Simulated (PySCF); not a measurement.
**Bh¹⁰¹⁺ (bohrium, charge +101) across methods**

[He] 2s2 2p2, high-spin 3P determinant. All numbers are calculated (PySCF 2.14, the spin-free X2C one-electron Hamiltonian (Gaussian nucleus), in an even-tempered Gaussian basis (17 s from 100 bohr⁻², ratio 2.2; 14 p from 130 bohr⁻², ratio 2.2; 5 d from 490 bohr⁻², ratio 2.4; 5 f from 730 bohr⁻², ratio 2.4; 4 g from 1100 bohr⁻², ratio 2.4)).

```tsv
method	E (hartree)	mean ε 2s α (eV)	mean ε 2s β (eV)	mean ε 2p α (eV)	Σ⟨r²⟩ (bohr²)	⟨S²⟩
LDA	-20393.55	-46603.5	-46488.9	-39512.3	0.008939	2.000
UHF	-20407.37661	-46957.8	-46740.9	-39801.2	0.008928	2.000
PBE	-20415.01	-46641.7	-46529.3	-39529.6	0.008931	2.000
r2SCAN	-20412.25	-46678.5	-46541.9	-39561.8	0.008929	2.000
TPSSh	-20413.33	-46685.3	-46557.1	-39566.6	0.008929	2.000
PBE0	-20413.14	-46721.0	-46582.7	-39597.7	0.008930	2.000
```

**Question.** Estimate the same row for r2SCANh.

**Answer.** E (hartree) = -20411.78; mean ε 2s α (eV) = -46706.5; mean ε 2s β (eV) = -46562.0; mean ε 2p α (eV) = -39585.8; Σ⟨r²⟩ (bohr²) = 0.008929; ⟨S²⟩ = 2.000.

Spin-orbit coupling is strong in this species (close to jj coupling), so the high-spin LS determinant is a model state, not a physical level.
